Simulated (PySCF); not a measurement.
C3H7BN2, SMILES NB(N)C=C=C. Heavy atoms are numbered as in [CH2:1]=[C:2]=[CH:3][B:4]([NH2:5])[NH2:6]. Hydrogens are named by the atom that carries them.

The structure is a stationary point at PBE0-D3(BJ)/def2-SVP. The structure was generated by enumeration, and PubChem lists no compound with its InChIKey, so it may never have been made. One conformer was computed; it need not be the lowest.

Computed with M06-2X/def2-TZVP run with PySCF.

ESP charges are fitted to the potential on shells at 1.4 to 2.0 van der Waals radii. Atomic charges (e), one atom of each kind:

| atom | ESP fit | meta-Löwdin | Löwdin |
|---|---|---|---|
| C1 (CH2) | -0.70 | -0.34 | -0.23 |
| C2 | 0.31 | 0.06 | -0.06 |
| C3 (CH) | -0.65 | -0.28 | -0.09 |
| B4 | 1.02 | 0.22 | -0.82 |
| N5 (NH2) | -1.25 | -0.51 | 0.02 |
| H on C1 | 0.25 | 0.14 | 0.14 |
| H on C3 | 0.22 | 0.13 | 0.17 |
| H on N5 | 0.46 | 0.23 | 0.17 |

Give the Mayer and Wiberg (Löwdin basis) orders of the bonds. (An estimate is asked for; the answer gives what the named calculation found.)


```json
[
 {"bond": "C1–C2", "Mayer": "1.94", "Wiberg": "2.17"},
 {"bond": "C2–C3", "Mayer": "1.98", "Wiberg": "2.00"},
 {"bond": "C3–B4", "Mayer": "0.95", "Wiberg": "1.11"},
 {"bond": "B4–N5", "Mayer": "1.21", "Wiberg": "1.76"},
 {"bond": "B4–N6", "Mayer": "1.25", "Wiberg": "1.76"}
]
```
